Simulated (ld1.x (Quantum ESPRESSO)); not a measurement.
## PBE PAW dataset for francium (Fr), scalar-relativistic all-electron reference.

The input file (ld1.x (Quantum ESPRESSO) 7.5):

```
&input
   title='Fr', zed=87., rel=1, dft='PBE', iswitch=3,
   config='[Rn] 5f-2 6d0.5 7s0.5 7p0',
   nld=4, rlderiv=5.45, eminld=-2.0, emaxld=5.0, deld=0.02
 /
 &inputp
   pseudotype=3, lpaw=.true., tm=.true., lloc=-1, rcloc=3.00,
   nlcc=.true., rcore=2.35,
   which_augfun='BESSEL', rmatch_augfun=2.65,
   file_pseudopw='Fr.UPF', file_wfcaegen='ae.wfc', file_wfcncgen='nc.wfc', file_beta='beta', file_chi='chi', file_wfcusgen='us.wfc'
 /
8
7S  1  0   0.50   0.00  3.20  4.50  0.0
7S  1  0   0.00   2.10  3.20  4.50  0.0
7P  2  1   0.00   0.00  2.95  3.85  0.0
7P  2  1   0.00   2.45  2.95  3.85  0.0
6D  3  2   0.50   0.00  3.40  4.70  0.0
6D  3  2   0.00   1.50  3.40  4.70  0.0
5F  4  3  -2.00   0.05  4.00  5.05  0.0
5F  4  3  -2.00   2.25  4.00  5.05  0.0
 &test
   configts(1)='6d0.5 7s0.5 7p0'
 /
```

Command:

```bash
ld1.x < Fr.in > Fr.out
```

The program printed (shortened: banner, matrices, multipoles, cross overlaps and the repeated all-electron block are left out):

```
[... start of the log left out ...]
     s(7S/7S) =  1.000000  <r> =   5.4909  <r2> =   34.5066  r(max) =   4.5226
     s(7P/7P) =  1.000000  <r> =   8.7560  <r2> =   88.2776  r(max) =   7.1821

     ------------------------ End of All-electron run ------------------------

     --------------------- Generating PAW atomic setup --------------------

      Generating local potential from pseudized AE potential:
      Matching radius rcloc =   3.0000

      Local pseudo, rcloc= 3.032 Estimated cut-off energy=     2.73 Ry

      Computing core charge for nlcc:

       r > 2.36 : true rho core
       r < 2.36 : rho core = a sin(br)/r    a=   2.77  b=   1.07

      Integrated core pseudo-charge :   9.09
      Wfc-us  7S rcutus= 4.523  Estimated cut-off energy=     6.03 Ry
      Wfc-us  7S rcutus= 4.523  Estimated cut-off energy=     6.08 Ry
      Wfc-us  7P rcutus= 3.893  Estimated cut-off energy=    10.66 Ry
      Wfc-us  7P rcutus= 3.893  Estimated cut-off energy=    15.84 Ry
      Wfc-us  6D rcutus= 4.755  Estimated cut-off energy=     4.92 Ry
      Wfc-us  6D rcutus= 4.755  Estimated cut-off energy=     5.40 Ry
      Wfc-us  5F rcutus= 4.998  Estimated cut-off energy=     5.66 Ry
      Wfc-us  5F rcutus= 4.998  Estimated cut-off energy=    10.65 Ry

     Required augmentation: BESSEL   radius:    2.650000
     Suggested rho cutoff for augmentation:  21.60 Ry

 %%%%%%%%%%%%%%%%%%%%%%%%%%%%%%%%%%%%%%%%%%%%%%%%%%%%%%%%%%%%%%%%%%%%%%%%%%%%%%
     Error in routine new_paw_hamiltonian (1):
     negative rho
 %%%%%%%%%%%%%%%%%%%%%%%%%%%%%%%%%%%%%%%%%%%%%%%%%%%%%%%%%%%%%%%%%%%%%%%%%%%%%%

     stopping ...
```

The run stopped because the spherical valence density built from the smooth waves and the augmentation charge turned negative at some radius.

The run took about 0.18 s on one core of a shared server CPU.
